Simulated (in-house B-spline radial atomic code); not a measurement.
Ionisation energies along the 74-electron series, configuration [Xe] 4f14 5d6, as differences of self-consistent energies. Dirac energy differences include first-order Breit, QED and recoil terms. NIST's values go from ground level to ground level; the uncertainty of those that are theory runs from under 0.1 % in few-electron ions to several per cent in heavy many-electron ones. Computed with an all-electron radial atomic-structure program (B-spline basis): Dirac-Hartree-Fock, average of the configuration, finite nuclei.

For ions that NIST doesn't list, the configuration is carried over from the isoelectronic series.

```
  ion  configuration after  ionisation energy (eV)  IE/(q+1)² (eV)  Breit and QED recoil part (eV)  tabulated value (eV)  computed minus tabulated (eV)
Db31+        [Xe] 4f14 5d5                   995.7         0.97233                        -0.59086                   985                           10.7
Sg32+        [Xe] 4f14 5d5                       ?               ?                               ?                     ?                              ?
Bh33+        [Xe] 4f14 5d5                  1099.5         0.95111                        -0.68348                  1088                           11.5
Hs34+        [Xe] 4f14 5d5                       ?               ?                               ?                     ?                              ?
Mt35+        [Xe] 4f14 5d5                  1207.9         0.93205                         -0.7843                  1195                           12.9
Ds36+        [Xe] 4f14 5d5                  1263.9         0.92323                        -0.83788                  1250                           13.9
Rg37+        [Xe] 4f14 5d5                  1321.0         0.91483                        -0.89359                     -                              -
Cn38+        [Xe] 4f14 5d5                       ?               ?                               ?                     -                              -
Fl40+        [Xe] 4f14 5d5                  1499.3         0.89192                         -1.0739                     -                              -
Mc41+        [Xe] 4f14 5d5                  1561.1         0.88496                         -1.1386                     -                              -
Lv42+        [Xe] 4f14 5d5                  1624.0          0.8783                         -1.2055                     -                              -
Ts43+        [Xe] 4f14 5d5                  1688.0         0.87192                         -1.2748                     -                              -
Og44+        [Xe] 4f14 5d5                  1753.2          0.8658                         -1.3464                     -                              -
```

Problem. Fill in the row of Sg32+.

Solution. ionisation energy (eV): 1047.0; IE/(q+1)² (eV): 0.96143; Breit and QED recoil part (eV): -0.63617; tabulated value (eV): 1036; computed minus tabulated (eV): 11.0.

Problem. Fill in the row of Hs34+.

Solution. ionisation energy (eV): 1153.1; IE/(q+1)² (eV): 0.94133; Breit and QED recoil part (eV): -0.73283; tabulated value (eV): 1140; computed minus tabulated (eV): 13.1.

Problem. Fill in the row of Cn38+.

Solution. ionisation energy (eV): 1379.3; IE/(q+1)² (eV): 0.90683; Breit and QED recoil part (eV): -0.95149.

Where a p, d or f electron is removed, the computed value is a mean over both j, so it misses the tabulated one by a part of the spin-orbit splitting; averaging over terms and missing correlation add to the gap, relatively most at low charge.

Run times: 26 timed runs behind this took 0.72 to 2 s of wall time each (median 1.2 s), on one thread (processor not recorded).
